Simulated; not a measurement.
Input (PBE0/def2-SVP):

Input:
```yaml
crystal:
  periodic: [false, false, false]
  atoms:
    - {symbol: C, position_ang: [1.61066222, -0.92367776, -0.86699174]}
    - {symbol: C, position_ang: [0.88579345, -0.35238110, 0.30141020]}
    - {symbol: C, position_ang: [1.67818946, 0.82283419, 0.88635940]}
    - {symbol: C, position_ang: [-0.61833399, -0.00421346, -0.01656568]}
    - {symbol: C, position_ang: [-1.32792665, -1.27122290, -0.51168381]}
    - {symbol: C, position_ang: [-0.71988888, 1.08085344, -1.09382992]}
    - {symbol: C, position_ang: [-1.32360119, 0.47384945, 1.25860631]}
    - {symbol: H, position_ang: [2.27314429, -0.30875635, -1.46177025]}
    - {symbol: H, position_ang: [1.45893178, -1.94591429, -1.18265953]}
    - {symbol: H, position_ang: [0.82736251, -1.13232014, 1.07257817]}
    - {symbol: H, position_ang: [1.21390279, 1.22655701, 1.78516434]}
    - {symbol: H, position_ang: [1.77669033, 1.63338970, 0.16177626]}
    - {symbol: H, position_ang: [2.68502735, 0.49702940, 1.15118244]}
    - {symbol: H, position_ang: [-2.39077464, -1.07550239, -0.66858761]}
    - {symbol: H, position_ang: [-0.91065735, -1.62140147, -1.45613619]}
    - {symbol: H, position_ang: [-1.24169781, -2.08045248, 0.21794512]}
    - {symbol: H, position_ang: [-0.22043768, 0.77007707, -2.01315217]}
    - {symbol: H, position_ang: [-1.76704984, 1.28077902, -1.33153829]}
    - {symbol: H, position_ang: [-0.27325057, 2.02036838, -0.76533581]}
    - {symbol: H, position_ang: [-2.39200477, 0.60258586, 1.07168016]}
    - {symbol: H, position_ang: [-0.93628719, 1.43077353, 1.60831560]}
    - {symbol: H, position_ang: [-1.21226599, -0.25346415, 2.06670908]}
basis:
  gaussian:
    orbitals: def2-SVP
hamiltonian:
  xc: {name: PBE0}
magnetization: {spin_polarized: true, initial_magnetization: 1}
```

Output:

```
Functional definition: PBE0
integrals: 0.14 GiB planned
1976 factors; their error is unknown
0.24 GiB of the device are held for the grids
1.06 GiB of device memory are held for the factors and their scratch space
mean field: 1.10 GiB planned
mean field evaluation 1: about -7476.3037 eV, gradient 4.8e1 eV
mean field evaluation 2: about -7473.1527 eV, gradient 5.4e1 eV
mean field evaluation 4: about -7488.0446 eV, gradient 2.1e0 eV
mean field evaluation 8: about -7488.0602 eV, gradient 1.1e-1 eV
mean field evaluation 16: about -7488.0305 eV, gradient 3.4e-4 eV
mean field -7488.03053466 eV, -275.1800465794 hartree, gradient 5.7e-5 eV, S^2 0.754660; 0 other end points of the search recorded, 0 dependent functions left out
reference -7488.03056492 eV, -275.1800476916 hartree; 29, 28 occupied and 144, 145 virtual orbitals, 1976 factors
Total energy: -7488.03056492 eV, -275.1800476916 hartree
```

It need not be the lowest isomer of its formula.
